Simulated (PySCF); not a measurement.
PySCF input for Se(iPr)(OH) (C₃H₈OSe), SMILES [Se](O)C(C)C, PBE0/def2-TZVP. Coordinates come from a PBE0-D3(BJ)/def2-SVP optimisation. Other conformers were not sampled.

```python
import numpy as np
from pyscf import gto, scf, dft, lo
from pyscf.data import radii
from pyscf.prop.polarizability import rks as pol

mol = gto.M(
    atom='''
    Se    0.25814272    0.42402192    0.80303312
    C    -0.96445023   -0.60915670   -0.33353659
    C    -0.33541314   -1.93856541   -0.71486036
    C    -1.40562491    0.20196548   -1.53974474
    H    -1.82044141   -0.77047412    0.34691159
    H    -1.01170703   -2.51385538   -1.36863916
    H     0.60493036   -1.76602750   -1.26051086
    H    -0.10641493   -2.54626578    0.17183991
    H    -1.90353528    1.13618489   -1.24276795
    H    -2.10175340   -0.38008028   -2.16598927
    H    -0.53504218    0.45621136   -2.16495171
    O     1.60818754    0.57825501   -0.40363688
    H     1.46454052    1.41606117   -0.86107342
    ''',
    basis='def2-TZVP',
    charge=0,
    spin=0,
    max_memory=1600,
    verbose=4,
)
mf = dft.RKS(mol, xc='pbe0').density_fit(auxbasis='def2-universal-jkfit')
mf.grids.level = 3
mf.conv_tol = 1e-10
mf.max_cycle = 100
mf.kernel()
mf.analyze()

# [left out here: the lines that compute and print the populations, bond orders, multipoles, ESP charges and polarizability]
```

It prints:

```
PySCF version 2.14.0

[INPUT] verbose = 4
[INPUT] num. atoms = 13
[INPUT] num. electrons = 68
[INPUT] charge = 0
[INPUT] spin (= nelec alpha-beta = 2S) = 0
[INPUT] symmetry False subgroup None
[INPUT] Mole.unit = angstrom
[INPUT] Symbol           X                Y                Z      unit          X                Y                Z       unit  Magmom
[INPUT]  1 Se     0.258142720000   0.424021920000   0.803033120000 AA    0.487819041850   0.801285299612   1.517512665755 Bohr   0.0
[INPUT]  2 C     -0.964450230000  -0.609156700000  -0.333536590000 AA   -1.822546795474  -1.151139329944  -0.630292807621 Bohr   0.0
[INPUT]  3 C     -0.335413140000  -1.938565410000  -0.714860360000 AA   -0.633838973180  -3.663357699455  -1.350890297708 Bohr   0.0
[INPUT]  4 C     -1.405624910000   0.201965480000  -1.539744740000 AA   -2.656246113766   0.381659443816  -2.909695860340 Bohr   0.0
[INPUT]  5 H     -1.820441410000  -0.770474120000   0.346911590000 AA   -3.440135690717  -1.455985072865   0.655567894537 Bohr   0.0
[INPUT]  6 H     -1.011707030000  -2.513855380000  -1.368639160000 AA   -1.911849204997  -4.750498184964  -2.586353175755 Bohr   0.0
[INPUT]  7 H      0.604930360000  -1.766027500000  -1.260510860000 AA    1.143152704835  -3.337308303450  -2.382020302440 Bohr   0.0
[INPUT]  8 H     -0.106414930000  -2.546265780000   0.171839910000 AA   -0.201095073265  -4.811744964552   0.324730367170 Bohr   0.0
[INPUT]  9 H     -1.903535280000   1.136184890000  -1.242767950000 AA   -3.597160347647   2.147078268969  -2.348491061887 Bohr   0.0
[INPUT] 10 H     -2.101753400000  -0.380080280000  -2.165989270000 AA   -3.971738307373  -0.718247634548  -4.093126509047 Bohr   0.0
[INPUT] 11 H     -0.535042180000   0.456211360000  -2.164951710000 AA   -1.011083185290   0.862114525315  -4.091165804809 Bohr   0.0
[INPUT] 12 O      1.608187540000   0.578255010000  -0.403636880000 AA    3.039034007538   1.092743599058  -0.762763156974 Bohr   0.0
[...]
MO #196 energy= 4.36873262382167   occ= 0
MO #197 energy= 4.3844322991445    occ= 0
MO #198 energy= 4.40410499438687   occ= 0
MO #199 energy= 4.46765024369079   occ= 0
MO #200 energy= 4.60567251259904   occ= 0
MO #201 energy= 4.61775120065581   occ= 0
MO #202 energy= 4.83208651216528   occ= 0
MO #203 energy= 4.85443711512238   occ= 0
MO #204 energy= 5.12873859119861   occ= 0
MO #205 energy= 5.18099168337012   occ= 0
MO #206 energy= 5.29984933433574   occ= 0
MO #207 energy= 5.33766079159921   occ= 0
MO #208 energy= 5.4081454043043    occ= 0
MO #209 energy= 5.45793222879771   occ= 0
MO #210 energy= 6.16942670799615   occ= 0
MO #211 energy= 6.37548111468158   occ= 0
MO #212 energy= 6.50270511133572   occ= 0
MO #213 energy= 6.52754876085466   occ= 0
MO #214 energy= 6.63895170159454   occ= 0
MO #215 energy= 6.96576417076433   occ= 0
MO #216 energy= 7.1942506464583    occ= 0
MO #217 energy= 22.3638145191013   occ= 0
MO #218 energy= 22.3911855533405   occ= 0
MO #219 energy= 22.5027282325999   occ= 0
MO #220 energy= 43.5242766886123   occ= 0
 ** Mulliken pop on meta-lowdin orthogonal AOs  **
 ** Mulliken pop  **
pop of  0 Se 1s           1.99997
pop of  0 Se 2s           1.99963
pop of  0 Se 3s           1.99875
pop of  0 Se 4s           1.79998
pop of  0 Se 5s           0.00349
pop of  0 Se 6s           0.00156
pop of  0 Se 2px          1.99998
pop of  0 Se 2py          1.99998
pop of  0 Se 2pz          1.99998
pop of  0 Se 3px          1.99977
pop of  0 Se 3py          1.99984
pop of  0 Se 3pz          1.99979
pop of  0 Se 4px          0.91728
pop of  0 Se 4py          1.72577
pop of  0 Se 4pz          1.16731
pop of  0 Se 5px          0.00843
pop of  0 Se 5py          0.00389
pop of  0 Se 5pz          0.00298
pop of  0 Se 6px          0.00124
pop of  0 Se 6py          0.00046
pop of  0 Se 6pz          0.00048
pop of  0 Se 3dxy         1.99990
pop of  0 Se 3dyz         1.99990
pop of  0 Se 3dz^2        1.99990
pop of  0 Se 3dxz         1.99987
pop of  0 Se 3dx2-y2      1.99990
pop of  0 Se 4dxy         0.00571
pop of  0 Se 4dyz         0.00412
pop of  0 Se 4dz^2        0.00713
pop of  0 Se 4dxz         0.00671
pop of  0 Se 4dx2-y2      0.00394
pop of  0 Se 5dxy         0.00032
pop of  0 Se 5dyz         0.00018
pop of  0 Se 5dz^2        0.00027
pop of  0 Se 5dxz         0.00048
pop of  0 Se 5dx2-y2      0.00052
pop of  0 Se 6dxy         0.00004
pop of  0 Se 6dyz         0.00003
pop of  0 Se 6dz^2        0.00002
pop of  0 Se 6dxz         0.00007
pop of  0 Se 6dx2-y2      0.00002
pop of  0 Se 4f-3         0.00040
pop of  0 Se 4f-2         0.00069
pop of  0 Se 4f-1         0.00015
pop of  0 Se 4f+0         0.00039
pop of  0 Se 4f+1         0.00064
pop of  0 Se 4f+2         0.00045
pop of  0 Se 4f+3         0.00038
pop of  1 C 1s            1.99991
pop of  1 C 2s            1.03608
pop of  1 C 3s            0.00196
pop of  1 C 4s            0.00165
pop of  1 C 5s            0.00012
pop of  1 C 2px           1.04476
pop of  1 C 2py           1.01097
pop of  1 C 2pz           1.03195
pop of  1 C 3px           0.00189
pop of  1 C 3py           0.00184
pop of  1 C 3pz           0.00177
pop of  1 C 4px           0.00059
pop of  1 C 4py           0.00044
pop of  1 C 4pz           0.00091
pop of  1 C 3dxy          0.00128
pop of  1 C 3dyz          0.00163
pop of  1 C 3dz^2         0.00080
pop of  1 C 3dxz          0.00217
pop of  1 C 3dx2-y2       0.00111
pop of  1 C 4dxy          0.00021
pop of  1 C 4dyz          0.00021
pop of  1 C 4dz^2         0.00023
pop of  1 C 4dxz          0.00026
pop of  1 C 4dx2-y2       0.00027
pop of  1 C 4f-3          0.00006
pop of  1 C 4f-2          0.00059
pop of  1 C 4f-1          0.00028
pop of  1 C 4f+0          0.00010
pop of  1 C 4f+1          0.00017
pop of  1 C 4f+2          0.00047
pop of  1 C 4f+3          0.00024
pop of  2 C 1s            1.99990
pop of  2 C 2s            1.03669
pop of  2 C 3s            0.00206
pop of  2 C 4s            0.00098
pop of  2 C 5s            0.00003
pop of  2 C 2px           1.11953
pop of  2 C 2py           1.04129
pop of  2 C 2pz           1.12964
pop of  2 C 3px           0.00200
pop of  2 C 3py           0.00269
pop of  2 C 3pz           0.00208
pop of  2 C 4px           0.00047
pop of  2 C 4py           0.00048
pop of  2 C 4pz           0.00027
pop of  2 C 3dxy          0.00080
pop of  2 C 3dyz          0.00100
pop of  2 C 3dz^2         0.00068
pop of  2 C 3dxz          0.00129
pop of  2 C 3dx2-y2       0.00071
pop of  2 C 4dxy          0.00021
pop of  2 C 4dyz          0.00033
pop of  2 C 4dz^2         0.00006
pop of  2 C 4dxz          0.00020
pop of  2 C 4dx2-y2       0.00020
pop of  2 C 4f-3          0.00005
pop of  2 C 4f-2          0.00062
pop of  2 C 4f-1          0.00040
pop of  2 C 4f+0          0.00012
pop of  2 C 4f+1          0.00003
pop of  2 C 4f+2          0.00053
pop of  2 C 4f+3          0.00025
pop of  3 C 1s            1.99990
pop of  3 C 2s            1.03697
pop of  3 C 3s            0.00201
pop of  3 C 4s            0.00110
pop of  3 C 5s            0.00004
pop of  3 C 2px           1.12124
pop of  3 C 2py           1.10411
pop of  3 C 2pz           1.06329
pop of  3 C 3px           0.00203
pop of  3 C 3py           0.00195
pop of  3 C 3pz           0.00277
pop of  3 C 4px           0.00054
pop of  3 C 4py           0.00032
pop of  3 C 4pz           0.00038
pop of  3 C 3dxy          0.00098
pop of  3 C 3dyz          0.00122
pop of  3 C 3dz^2         0.00047
pop of  3 C 3dxz          0.00118
pop of  3 C 3dx2-y2       0.00062
pop of  3 C 4dxy          0.00025
pop of  3 C 4dyz          0.00015
pop of  3 C 4dz^2         0.00018
pop of  3 C 4dxz          0.00029
pop of  3 C 4dx2-y2       0.00012
pop of  3 C 4f-3          0.00005
pop of  3 C 4f-2          0.00084
pop of  3 C 4f-1          0.00024
pop of  3 C 4f+0          0.00009
pop of  3 C 4f+1          0.00010
pop of  3 C 4f+2          0.00040
pop of  3 C 4f+3          0.00030
pop of  4 H 1s            0.87595
pop of  4 H 2s            0.00416
pop of  4 H 3s            0.00235
pop of  4 H 2px           0.00057
pop of  4 H 2py           0.00013
pop of  4 H 2pz           0.00033
pop of  5 H 1s            0.88172
pop of  5 H 2s            0.00365
pop of  5 H 3s            0.00212
pop of  5 H 2px           0.00026
pop of  5 H 2py           0.00029
pop of  5 H 2pz           0.00029
pop of  6 H 1s            0.86793
pop of  6 H 2s            0.00430
pop of  6 H 3s            0.00246
pop of  6 H 2px           0.00060
pop of  6 H 2py           0.00007
pop of  6 H 2pz           0.00019
pop of  7 H 1s            0.87241
pop of  7 H 2s            0.00403
pop of  7 H 3s            0.00227
pop of  7 H 2px           0.00009
pop of  7 H 2py           0.00026
pop of  7 H 2pz           0.00045
pop of  8 H 1s            0.87474
pop of  8 H 2s            0.00408
pop of  8 H 3s            0.00226
pop of  8 H 2px           0.00018
pop of  8 H 2py           0.00054
pop of  8 H 2pz           0.00009
pop of  9 H 1s            0.87799
pop of  9 H 2s            0.00376
pop of  9 H 3s            0.00217
pop of  9 H 2px           0.00032
pop of  9 H 2py           0.00019
pop of  9 H 2pz           0.00032
pop of  10 H 1s           0.88172
pop of  10 H 2s           0.00418
pop of  10 H 3s           0.00229
pop of  10 H 2px          0.00044
pop of  10 H 2py          0.00007
pop of  10 H 2pz          0.00034
pop of  11 O 1s           1.99996
pop of  11 O 2s           1.72304
pop of  11 O 3s           0.00428
pop of  11 O 4s           0.00100
pop of  11 O 5s           0.00005
pop of  11 O 2px          1.67303
pop of  11 O 2py          1.62076
pop of  11 O 2pz          1.61247
pop of  11 O 3px          0.00426
pop of  11 O 3py          0.00450
pop of  11 O 3pz          0.00457
pop of  11 O 4px          0.00062
pop of  11 O 4py          0.00049
pop of  11 O 4pz          0.00051
pop of  11 O 3dxy         0.00269
pop of  11 O 3dyz         0.00242
pop of  11 O 3dz^2        0.00112
pop of  11 O 3dxz         0.00293
pop of  11 O 3dx2-y2      0.00386
pop of  11 O 4dxy         0.00024
pop of  11 O 4dyz         0.00011
pop of  11 O 4dz^2        0.00011
pop of  11 O 4dxz         0.00032
pop of  11 O 4dx2-y2      0.00022
pop of  11 O 4f-3         0.00008
pop of  11 O 4f-2         0.00010
pop of  11 O 4f-1         0.00007
pop of  11 O 4f+0         0.00012
pop of  11 O 4f+1         0.00010
pop of  11 O 4f+2         0.00041
pop of  11 O 4f+3         0.00002
pop of  12 H 1s           0.63739
pop of  12 H 2s           0.00817
pop of  12 H 3s           0.00603
pop of  12 H 2px          0.00148
pop of  12 H 2py          0.00118
pop of  12 H 2pz          0.00132
 [note: PySCF takes these on meta-Lowdin orbitals]
 ** Mulliken atomic charges  **
charge of    0Se =      0.33729
charge of    1C =     -0.14491
charge of    2C =     -0.34562
charge of    3C =     -0.34414
charge of    4H =      0.11650
charge of    5H =      0.11168
charge of    6H =      0.12445
charge of    7H =      0.12049
charge of    8H =      0.11811
charge of    9H =      0.11525
charge of   10H =      0.11095
charge of   11O =     -0.66448
charge of   12H =      0.34444
Dipole moment(X, Y, Z, Debye): -1.72209,  0.31421, -1.07191
Mulliken charges [ 0.1246 -0.0758 -0.3577 -0.3902  0.1035  0.1174  0.1459  0.1321  0.1361
  0.1229  0.1203 -0.509   0.3299] spin [0. 0. 0. 0. 0. 0. 0. 0. 0. 0. 0. 0. 0.]
lowdin charges [ 0.3894 -0.4936 -0.3237 -0.3283  0.1478  0.1244  0.1304  0.1258  0.1244
  0.1265  0.1231 -0.294   0.1479] spin [0. 0. 0. 0. 0. 0. 0. 0. 0. 0. 0. 0. 0.]
meta_lowdin charges [ 0.3373 -0.1449 -0.3456 -0.3441  0.1165  0.1117  0.1245  0.1205  0.1181
  0.1152  0.111  -0.6645  0.3444] spin [0. 0. 0. 0. 0. 0. 0. 0. 0. 0. 0. 0. 0.]
IAO charges [ 0.3702 -0.2032 -0.4285 -0.4259  0.1454  0.14    0.1536  0.1501  0.1477
  0.1439  0.1395 -0.6987  0.3658] spin [0. 0. 0. 0. 0. 0. 0. 0. 0. 0. 0. 0. 0.]
bond order Se1-C2: Mayer 1.020, Wiberg (Lowdin) 1.335
bond order Se1-C3: Mayer -0.014, Wiberg (Lowdin) 0.161
bond order C2-C3: Mayer 0.994, Wiberg (Lowdin) 1.282
bond order Se1-C4: Mayer -0.003, Wiberg (Lowdin) 0.160
bond order C2-C4: Mayer 0.982, Wiberg (Lowdin) 1.283
bond order C3-C4: Mayer -0.000, Wiberg (Lowdin) 0.153
bond order C2-H5: Mayer 0.931, Wiberg (Lowdin) 0.810
bond order C3-H6: Mayer 0.958, Wiberg (Lowdin) 0.892
bond order C3-H7: Mayer 0.961, Wiberg (Lowdin) 0.894
bond order C3-H8: Mayer 0.966, Wiberg (Lowdin) 0.900
bond order C4-H9: Mayer 0.966, Wiberg (Lowdin) 0.902
bond order C4-H10: Mayer 0.957, Wiberg (Lowdin) 0.892
bond order C4-H11: Mayer 0.970, Wiberg (Lowdin) 0.896
bond order Se1-O12: Mayer 0.978, Wiberg (Lowdin) 1.484
bond order O12-H13: Mayer 0.888, Wiberg (Lowdin) 1.073
dipole / D [-1.7221  0.3142 -1.0719] traceless quadrupole (Buckingham) / D A [[-2.471   3.995  -1.5371]
 [ 3.995   2.1704 -2.2072]
 [-1.5371 -2.2072  0.3006]]
ESP charges [-0.0719  0.2215 -0.5552 -0.6825  0.1323  0.1508  0.1863  0.1419  0.1515
  0.2027  0.1906 -0.4485  0.3805]
Isotropic polarizability 67.3911991712
Polarizability anisotropy 0.717454509321
```

The run converged. Polarizabilities are in bohr³. The printed anisotropy is formed from the diagonal elements of the tensor alone, so it depends on how the molecule is oriented. Here the off-diagonal elements are large (xy 5.48, xz 5.23, yz 4.29 bohr³), and the true, rotation-invariant anisotropy is far larger than the printed 0.717.

Cost: around 110 core-seconds (rough).
